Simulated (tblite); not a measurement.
Species: C7H7BN2O.
Atom-mapped SMILES: `[OH:1][B:2]1[NH:3][N:4]=[CH:5][c:6]2[cH:7][cH:8][cH:9][cH:10][c:11]21` (hydrogens: H12 on O1; H13 on N3; H14 on C5; H15 on C7; H16 on C8; H17 on C9; H18 on C10)

Geometry (GFN2-xTB, Å), atoms numbered from 1 in this order:
```xyz
18
C7H7BN2O angstrom
O      2.402   -1.899   -0.191
B      1.756   -0.705   -0.118
N      2.554    0.468   -0.119
N      2.094    1.727   -0.053
C      0.827    1.925    0.020
C     -0.183    0.902    0.039
C     -1.543    1.225    0.125
C     -2.491    0.230    0.140
C     -2.102   -1.106    0.071
C     -0.766   -1.434   -0.012
C      0.224   -0.447   -0.031
H      1.831   -2.665   -0.187
H      3.564    0.442   -0.170
H      0.529    2.963    0.070
H     -1.836    2.264    0.180
H     -3.540    0.479    0.207
H     -2.852   -1.884    0.084
H     -0.479   -2.477   -0.064
```

Level: GFN2-xTB in tblite, geometry and Hessian alike; calculated harmonic values, unscaled, isolated species. Errors from tens to a few hundred cm⁻¹ against measured bands are possible. One conformer, not necessarily the lowest.

Harmonic wavenumbers (cm⁻¹): 103.2, 137.7, 210.0, 223.5, 365.5, 398.7, 418.4, 430.7, 469.6, 510.8, 535.3, 548.9, 590.4, 688.2, 698.1, 722.6, 760.2, 767.3, 856.7, 875.6, 881.2, 915.9, 929.9, 931.0, 1050.7, 1089.1, 1121.5, 1157.7, 1183.4, 1218.8, 1245.0, 1254.7, 1274.5, 1315.6, 1337.9, 1381.1, 1432.9, 1452.8, 1545.5, 1594.1, 1612.8, 3042.8, 3065.9, 3071.2, 3073.7, 3084.6, 3399.3, 3643.7.

A = 1991, B = 1057, C = 690.5 MHz; mass 146.065 u (most abundant isotopes); point group Cs, symmetry number 1.

Question: Zero-point energy?

Answer: ½Σν̃ = 29309 cm⁻¹ = 83.80 kcal/mol.

Question: Entropy at 273.15 K, 1 bar (ideal gas, RRHO, classical rotation)?

Answer: Translation 40.44, rotation 29.52, vibration 17.37: S = 87.3 cal/(mol K).

Question: And Cp and H(273.15 K) − H(0)?

Answer: Cp = 33.90 cal/(mol K), of which vibrations give 25.95 (their classical limit is 48 R = 95.4); H(273.15 K) − H(0) = 5.11 kcal/mol without the zero-point energy, 2.94 from vibrations.

Question: Blend soft modes into free rotors: weight 1/[1 + (100 cm⁻¹/ν̃)⁴] for the oscillator and the rest for a rotor with moment μB/(μ + B), μ = h/(8π²ν), B = 10⁻⁴⁴ kg m². What vibrational entropy results?

Answer: 17.12 cal/(mol K) in place of 17.37, which changes −T·S at 273.15 K by +0.07 kcal/mol.

Question: How do the functions run with temperature in this model?

Answer: 
```
T (K)  S (cal/(mol K))  Cp (cal/(mol K))  H − H(0) (kcal/mol)  G − H(0) (kcal/mol)  ln q(vib)
  100             65.2              14.1                 1.02                -5.50       0.51
  200             78.2              25.0                 2.95               -12.69       1.97
  300             90.7              37.1                 6.06               -21.13       3.87
  500            114.6              57.0                15.61               -41.69       8.34
  800            145.6              74.1                35.57               -80.88      15.37
 1000            162.9              80.9                51.11              -111.76      19.84
```

q(vib) and H(0) count from the zero-point level.

Hindered rotation and anharmonicity are outside this model. Other conformers, if any are populated, would add a mixing term that is left out.

Hardware: an Arm Neoverse V2 with one thread, on a shared host. Cost: 0.57 s. The figure is for the frequency step alone.
